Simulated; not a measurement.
Task: The nobelium ion No25+, configuration [Xe] 4f14 5d9. All-electron calculation, scalar-relativistic Kohn-Sham, PBE, spin-polarised, spherical densities, finite nucleus; open shells are filled with parallel spins first (spin-orbit coupling, left out, can overturn this in heavy ions); Fermi nuclear charge, rms radius 5.9 fm (estimated from 0.836 A^(1/3) + 0.57 fm). Program: a radial shooting solver on a logarithmic mesh with Libxc functionals. Some entries of the table are withheld. Estimate them.

orbital,occ.,eigenvalue (hartree),<r> (bohr)
1s up,1,-5533.913,0.01161
1s down,1,-5533.913,0.01161
2s up,1,-1097.377,0.04870
2s down,1,-1097.365,0.04870
2p up,3,-878.4777,0.04692
2p down,3,-878.4665,0.04692
3s up,1,-303.4143,0.1260
3s down,1,-303.4086,0.1260
3p up,3,-244.0097,0.1328
3p down,3,-244.0037,0.1328
3d up,5,-200.5338,0.1215
3d down,5,-200.5242,0.1215
4s up,1,-98.56019,0.2695
4s down,1,-98.54889,0.2695
4p up,3,-79.15776,0.2947
4p down,3,-79.14768,0.2947
4d up,5,-62.54470,0.3037
4d down,5,-62.53268,0.3037
4f up,7,-46.05941,0.2912
4f down,7,-46.04701,0.2911
5s up,1,(1),0.5312
5s down,1,(2),0.5310
5p up,3,-33.03551,0.5916
5p down,3,-32.98218,0.5915
5d up,5,-26.80443,0.6482
5d down,4,-26.74994,0.6483

Result: 
(1) 5s up eigenvalue (hartree): -39.66070
(2) 5s down eigenvalue (hartree): -39.61416

The run behind this needed 0.29 s of wall time on one thread (processor not recorded).
